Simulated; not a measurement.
Gas-phase electronic energies from the program, PBE0-D4/def2-TZVP geometries. CCSD(T)/CBS adds triple-zeta CCSD(T) − MP2 to the extrapolated MP2 energy (def2 sets, frozen cores). This one scheme is used for every species. Functionals use def2-TZVPP. Scalar relativity is left out up to krypton. One conformer a species, not always the lowest.

`[NH2][Zn][AlH][Cl]` + `N=C=O` → `O=C=[N][AlH][Cl]` + `[NH2][ZnH]`  (cleavage of the Al–Zn bond)

`[NH2][Zn][AlH][Cl]`:

```xyz
7

N    -0.682   -1.923   -0.855
Zn   -0.071   -0.386   -0.094
Al    0.812    1.695    0.847
Cl    0.033    3.503    0.071
H    -0.530   -2.838   -0.461
H    -1.462   -1.954   -1.493
H     1.899    1.903    1.984
```

`N=C=O`:

Cartesian coordinates in Å:
```
N 0.250 -0.357 -0.630
C -0.278 0.359 0.187
O -0.846 1.113 0.863
H 0.874 -1.116 -0.421
```

`O=C=[N][AlH][Cl]`:

Cartesian coordinates in Å:
```
O 2.049 1.861 -0.973
C 1.283 1.069 -0.600
N 0.506 0.243 -0.219
Al -0.754 -0.828 0.373
Cl -2.555 0.026 0.979
H -0.529 -2.372 0.440
```

`[NH2][ZnH]`:

Cartesian coordinates in Å:
```
N -0.254 0.796 -0.011
Zn 0.322 -0.916 -0.207
H 0.334 1.475 0.448
H -1.214 0.978 0.240
H 0.812 -2.334 -0.470
```

```csv
species,PBE energy (Eh)
`[NH2][Zn][AlH][Cl]`,-2538.04664
`N=C=O`,-168.57697
`O=C=[N][AlH][Cl]`,-871.02341
`[NH2][ZnH]`,-1835.63376
```

Task: Work out ΔE.

Result: ΔE = (-871.02341) + (-1835.63376) − (-2538.04664) − (-168.57697) = -0.03356 Eh = -21.1 kcal/mol. CCSD(T)/CBS gives -25.8 kcal/mol.

Task: What do rigid-rotor, harmonic-oscillator terms from PBE0-D4/def2-TZVP frequencies (298.15 K, 1 bar) make of the CCSD(T)/CBS value? (Best estimate.)

Result: The calculation gave: ΔZPE = -1.0 kcal/mol, ΔH = -27.4 kcal/mol, ΔS = -11 J/(mol·K), ΔG = -26.6 kcal/mol. Modes under 50 cm⁻¹ make the entropy rough.

Largest T1 diagnostic among the species: 0.018.

In def2-TZVPP, CCSD(T) changes the Hartree–Fock value by +3.2 kcal/mol (the triples alone add +0.6 kcal/mol) and MP2 by +1.2 kcal/mol. From BLYP to BHLYP (50 % exact exchange), in def2-TZVPP and without D4, ΔE moves by −4.1 kcal/mol. Leaving LDA and LC-ωPBE aside and taking each functional with its dispersion term where it has one, the values, not all of them listed here, spread over 6.5 kcal/mol, from BHLYP-D4 to PBE-D4. LDA lies −1.5 kcal/mol from PBE without D4.

Wall times of runs on species here (4 to 7 atoms): PBE-D4/def2-TZVPP single point (4 runs), 1.2 to 3.1 s each; PBE0-D4/def2-TZVPP single point (4 runs), 1.1 to 4.1 s each; LC-wPBE/def2-TZVPP single point (2 runs), 2 to 3.5 s each; PBE0-D4/def2-TZVP relaxation (4 runs), 9 s to 1.9 min each; CCSD(T)/def2-TZVPP single point (2 runs), 3.2 to 51 s each; PBE0-D4/def2-TZVP vibrational analysis (4 runs), 16 s to 2.1 min each. They ran on 2 threads of Arm Neoverse V2 (where recorded). Some hosts were shared, so the times are rough. The program was a development build.
